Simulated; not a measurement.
Fm XX, configuration [Hg] 5f1. Method: scalar-relativistic Kohn-Sham, PBE, spin-unpolarised, spherical densities, point nucleus; computed with a radial shooting solver on a logarithmic mesh with Libxc functionals.

Normalised radial functions P(r) = r R(r), r in bohr:

r,4f,5d
0.001745,0.0000,0.0002
0.002309,0.0000,0.0004
0.003055,0.0000,0.0009
0.004009,0.0000,0.0017
0.005305,0.0001,0.0036
0.007019,0.0002,0.0073
0.009213,0.0005,0.0145
0.01219,0.0013,0.0289
0.01613,0.0034,0.0559
0.02117,0.0087,0.1024
0.02801,0.0220,0.1815
0.03706,0.0536,0.2992
0.04904,0.1232,0.4461
0.06437,0.2585,0.5711
0.08517,0.5077,0.5832
0.1127,0.8923,0.3551
0.1479,1.3554,-0.1236
0.1957,1.7747,-0.6662
0.259,1.9144,-0.8146
0.3399,1.6553,-0.2848
0.4497,1.0920,0.6940
0.595,0.5202,1.3773
0.7873,0.1648,1.2818
1.033,0.0328,0.7137
1.367,0.0032,0.2228
1.809,0.0001,0.0347
2.375,0.0000,0.0024
3.142,0.0000,0.0000

4f: eigenvalue -984.79 eV, 0 radial nodes, <r> = 0.303 bohr, 90 % of the charge inside 0.464 bohr. 5d: eigenvalue -527.15 eV, 2 radial nodes at r = 0.139, 0.371 bohr, <r> = 0.694 bohr, 90 % of the charge inside 0.991 bohr.

The run behind this took 0.18 s (wall time) on one thread (processor not recorded).
